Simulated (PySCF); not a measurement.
Ga2(mu-Cl)2(Me)4 (C4H12Cl2Ga2), SMILES [Ga]([CH3])([CH3])[Cl].[CH3][Ga]([CH3])[Cl] (of the two monomers; the molecule is their bridged dimer), neutral, multiplicity 1. Atoms are numbered in the order given.

```xyz
20

Ga     1.6975     0.0000    -0.0015
Ga    -1.6975     0.0000    -0.0015
Cl     0.0000    -1.6934     0.0110
C      2.4454     0.0000     1.8035
H      3.0693     0.8924     1.9642
H      1.6360     0.0000     2.5472
H      3.0693    -0.8924     1.9642
C      2.4170     0.0000    -1.8181
H      3.0383     0.8924    -1.9887
H      3.0383    -0.8924    -1.9887
H      1.5962     0.0000    -2.5492
Cl     0.0000     1.6934     0.0110
C     -2.4454     0.0000     1.8035
H     -3.0693     0.8924     1.9642
H     -3.0693    -0.8924     1.9642
H     -1.6360     0.0000     2.5472
C     -2.4170     0.0000    -1.8181
H     -3.0383     0.8924    -1.9887
H     -1.5962     0.0000    -2.5492
H     -3.0383    -0.8924    -1.9887
```

Geometry optimised at PBE0-D3(BJ)/def2-SVP. The isomer is the one that the SMILES or the coordinates give; other isomers of the formula were not compared.

Computed with CAM-B3LYP/def2-SVP in PySCF.

Isolated molecule, no solvent.

Computed frontier levels, gap, dipole moment and polarisability:
The highest occupied level is -8.92 eV and the lowest empty level is 1.31 eV. The orbital gap comes out as 10.23 eV, the dipole moment is 0.02 D and the quadrupole, principal values (traceless, Buckingham form, about the centre of nuclear charge) comes out as -5.70, -3.22, 8.92 D·Å. The mean static polarisability comes out as 111.8 bohr³ (16.57 Å³) and the polarisability, principal values is 94.5, 113.7, 127.1 bohr³.
